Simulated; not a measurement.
`CC[O][GeH]([F])[F]` + H₂ → `C[O][GeH]([F])[F]` + CH₄ at 700 K and 1 bar (hydrogenolysis of a C–C bond).

Calculated with an electronic-structure code (gas phase, PBE0-D4/def2-TZVP geometries, no zero-point term in ΔE). CCSD(T)/CBS is the MP2 limit (def2-TZVPP, def2-QZVPP) plus CCSD(T) − MP2 in def2-TZVPP, frozen cores. This one scheme is used for every species. For Ge outer-core shells are correlated without core-valence functions, which leaves a few kJ/mol of doubt a bond. Scalar relativity is left out up to krypton. Each species was taken in one conformer, which may not be the lowest.

```csv
species,CCSD(T)/CBS energy (Eh),H − E (kJ/mol),S (J/(mol·K))
`CC[O][GeH]([F])[F]`,-2430.68207,307.7,523.9
H₂,-1.17544,46.8,155.3
`C[O][GeH]([F])[F]`,-2391.41847,216.8,460.3
CH₄,-40.46206,145.9,224.0
```

H − E and S are ideal-gas, rigid-rotor, harmonic terms from PBE0-D4/def2-TZVP, for one conformer and one mirror image of each species. For small species the MP2-based limit differs from directly extrapolated CCSD(T) by up to some mEh (0.8 for H₂); such offsets cancel only in part. 1 Eh = 2625.50 kJ/mol, R = 8.31446 J/(mol·K).

Question: By hand: ΔE, ΔH, ΔS and ΔG.

Answer: ΔE = (-2391.41847) + (-40.46206) − (-2430.68207) − (-1.17544) = -0.02302 Eh = -60.4 kJ/mol. Δ(H − E) = 216.8 + 145.9 − 307.7 − 46.8 = 8.2, so ΔH = -52.2 kJ/mol. ΔS = 460.3 + 224.0 − 523.9 − 155.3 = 5.1 J/(mol·K). ΔG = -52.2 − 700 × (5.1)/1000 = -55.8 kJ/mol.

Question: By hand: the equilibrium constant, and the temperature at which ΔG would vanish if ΔH and ΔS stayed fixed.

Answer: log₁₀ K = −ΔG/(RT ln 10) = 4.2. ΔH and −TΔS have one sign here, so there is no such temperature.

The number of gas molecules stays the same, so ΔS is small and ΔH decides. A doubt of 5 kJ/mol in ΔE shifts log₁₀ K by 0.4 here. Other conformers and mirror images would add mixing entropy, several J/(mol·K) or more a flexible species. Modes under 60 cm⁻¹, often nearly free rotors, make the harmonic entropy too high. These are equilibria of isolated gas molecules and say nothing of rates. Largest T1 diagnostic: 0.012 (customary marks: 0.02 for closed shells, 0.045 for open ones).

ΔS is within the doubt of such terms, so its sign, and with it that verdict, could turn.

Wall-clock times of runs on species here (2 to 12 atoms): PBE0-D4/def2-TZVPP single point (4 runs), 0.05 to 17 s each on 2 to 4 threads, plus one NVIDIA H100 GPU for one of the runs; CCSD(T)/def2-TZVPP single point (4 runs), 0.1 s to 5.6 min each on 2 to 4 threads, plus one NVIDIA H100 GPU for one of the runs; PBE0-D4/def2-TZVP relaxation (4 runs), 0.15 to 52 s each on 2 to 4 threads, plus one NVIDIA H100 GPU for one of the runs; PBE0-D4/def2-TZVP vibrational analysis (4 runs), 0.15 s to 3.4 min each on 2 to 4 threads, plus one NVIDIA H100 GPU for one of the runs. The processor was Arm Neoverse N1 (where recorded). Some hosts and some GPUs were shared, and the program was a development build.
